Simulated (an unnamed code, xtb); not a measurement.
**C4H7BOSi: 10 structures ranked**

10 gas-phase structures of C4H7BOSi, from a drawn sample of its isomers (lower ones may exist). Each was relaxed with GFN2-xTB:

A. `BC1=C[SiH2]C=C1O`, a singlet
B. `BC1=C(O)C=C[SiH2]1`, a singlet
C. `BC1=CC=C[Si@@H]1O`, a singlet
D. `B[Si]1(O)C=CC=C1`, a singlet
E. `BC1=C(O)[SiH2]C=C1`, a singlet
F. `BC1=C[Si@@H](O)C=C1`, a singlet
G. `BC1=CC(O)=C[SiH2]1`, a singlet
H. `BC1=CC=C(O)[SiH2]1`, a singlet
I. `B[Si@@H]1C=CC(O)=C1`, a singlet
J. `BC1=C[SiH2]C(O)=C1`, a singlet

Question: Make a reasoned guess at their ranking by r2SCAN-D4/def2-SVP single-point energy.

Answer: Calculated order at r2SCAN-D4/def2-SVP: C (0.0), F (9.8), D (60.0), B (69.6), E (82.5), G (88.9), H (88.9), A (94.5), J (127.0), I (150.0) kJ/mol. Less than 1 kcal/mol parts G and H, so the order within that pair means little.

Energies above the lowest of each column, in kJ/mol; the last columns are at PBE0-D3(BJ)/def2-SVP geometries and were run for some of them only (a dash: not run or not comparable):

```tsv
structure	GFN2-xTB	HF/STO-3G	r2SCAN-D4/def2-SVP	PBE0-D3(BJ)/def2-SVP	CCSD(T)/def2-SVP + ΔMP2/def2-TZVPP
C	0.0	5.2	0.0	0.0	0.0
F	18.2	0.0	9.8	24.0	18.7
D	73.5	46.8	60.0	63.8	63.9
B	95.1	6.1	69.6	87.5	129.5
E	91.7	4.2	82.5	97.7	147.6
G	100.6	28.7	88.9	106.5	–
H	102.4	27.5	88.9	–	–
A	106.4	29.5	94.5	–	–
J	116.3	34.1	127.0	–	–
I	158.0	74.1	150.0	–	–
```

CCSD(T)/def2-SVP + ΔMP2/def2-TZVPP puts C lowest of those it was run on; HF/STO-3G picks F. Flexible structures stand in one conformer each, not always the lowest. Frequencies (GFN2-xTB) were run for B, C, D, E, F alone. The ΔMP2 step shifts differences by up to 35.2 kJ/mol, which makes them less sure. ΔMP2 is the change of the MP2 energy from the smaller to the larger basis.

Over these structures GFN2-xTB departs from r2SCAN-D4/def2-SVP by 6.1 kJ/mol on average once a common shift is removed. The r2SCAN-D4/def2-SVP energy: about 2.1 s on a shared host (unnamed code).

Hardware for the timed runs behind this: 2 threads of Intel Xeon Platinum 8488C (Sapphire Rapids). The machines were shared with other jobs. The unnamed code was a development build.
